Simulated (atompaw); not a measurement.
Cutoff test, Ca, PAW (atompaw)

atompaw 4.2.0.5 input, output lines left out:

```
Ca 20
GGA-PBE scalarrelativistic loggrid 1500 logderivrange -5 5 251
4 4 3 0 0 0
4 1 0
3 2 0
0 0 0
c
c
v
v
c
v
v
v
2
3.00 2.95 2.90 2.10
n
n
y
0.45
n
bloechl sinc
3 1 ultrasoft
```

The pseudo-atom Hamiltonian at the reference potential is diagonalised in spherical Bessel functions j_l(qr) that vanish at 20 bohr, with q² up to the cutoff. All-electron valence levels (Ry): 3s -3.4612, 4s -0.2768, 3p -2.0586, 4p -0.1031, 3d -0.1431.

Question: How do the lowest levels (Ry) of each channel move with the cutoff, and are there ghosts?

Answer:

```tsv
cutoff (Ry)	s #1	s #2	p #1	p #2	d #1	f #1	Σ f·Δε (mRy)
8	-3.4314	-0.2671	-1.9885	-0.0816	-0.1083	0.0958	499.1
10	-3.4505	-0.2735	-2.0252	-0.0892	-0.1274	0.0958	228.5
12	-3.4577	-0.2759	-2.0443	-0.0955	-0.1369	0.0958	94.3
15	-3.4602	-0.2766	-2.0554	-0.1010	-0.1409	0.0958	21.6
21	-3.4611	-0.2768	-2.0582	-0.1028	-0.1429	0.0958	2.0
25	-3.4612	-0.2768	-2.0585	-0.1030	-0.1430	0.0958	0.3
30	-3.4612	-0.2768	-2.0585	-0.1031	-0.1431	0.0958	0.1
35	-3.4612	-0.2768	-2.0586	-0.1031	-0.1431	0.0958	0.0
400	-3.4612	-0.2768	-2.0586	-0.1031	-0.1431	0.0958	0.0
```

Result: no extra level below or beside the all-electron valence levels (s, p, d, f tested); 10 mRy is reached at 18 Ry and 1 mRy at 25 Ry.

The atompaw run behind this needed 6.7 s on one thread (processor not recorded).
